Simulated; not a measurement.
Values are calculated unless marked as measured or tabulated.
Question: Species: Pa. Configuration: [Rn] 5f2 6d1 7s2. Code: a radial shooting solver on a logarithmic mesh with Libxc functionals. Model: Dirac Kohn-Sham, PBE, spin-unpolarised, spherical densities, finite nucleus; open shells fill j = l - 1/2 first; Fermi nuclear charge, rms radius 5.6995 fm.

Spin-orbit splittings of the eigenvalues, e(l+1/2) - e(l-1/2), with zeta = 2 splitting/(2l+1) and mean radii in bohr:

shell  occ.  splitting (eV)  zeta (eV)  <r> j=l-1/2  <r> j=l+1/2
2p        6            3625       2417      0.04661      0.05669
3p        6           832.7      555.1       0.1406       0.1588
3d       10           170.0      67.99       0.1370       0.1424
4p        6           215.8      143.9       0.3242       0.3605
4d       10           39.83      15.93       0.3579       0.3688
4f       14               ?          ?       0.3597       0.3651
5p        6           50.18      33.45       0.7118       0.7910
5d       10           7.401      2.960       0.8917       0.9201
5f        2          0.6890     0.1969        1.604        1.677
6p        6           8.113      5.409        1.699        1.940
6d        1          0.4522     0.1809        3.248        3.472

Estimate the 4f splitting.

Answer: 10.27 eV (zeta = 2.933 eV).

Cost: the calculation behind this took 0.24 s (wall time) on one thread (processor not recorded).
